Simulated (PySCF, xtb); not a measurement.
C4H10B, SMILES CC[B]CC, multiplicity 2. One conformer was computed; it need not be the lowest.

Harmonic wavenumbers (cm⁻¹) from GFN2-xTB (xtb) at its own minimum, in rising order: 41, 72, 140, 216, 248, 290, 464, 566, 669, 812, 934, 963, 972, 1023, 1048, 1064, 1139, 1226, 1232, 1287, 1297, 1404, 1414, 1431, 1455, 1510, 1510, 1511, 1512, 2893, 2909, 2921, 2945, 3008, 3010, 3029, 3030, 3034, 3035.

### Question
What does r2SCAN-D4/def2-SVP (PySCF) give at its own minimum? (An estimate is asked for; the answer gives what the named calculation found.)

### Answer
17, 27, 136, 212, 251, 282, 455, 495, 616, 783, 901, 939, 947, 973, 1044, 1049, 1111, 1230, 1235, 1266, 1337, 1368, 1377, 1386, 1391, 1470, 1473, 1475, 1477, 2958, 2999, 3001, 3026, 3031, 3040, 3116, 3122, 3122, 3131. Paired by order, the mean absolute difference is 40 cm⁻¹ and the zero-point energies are 81.9 and 81.9 kcal/mol.
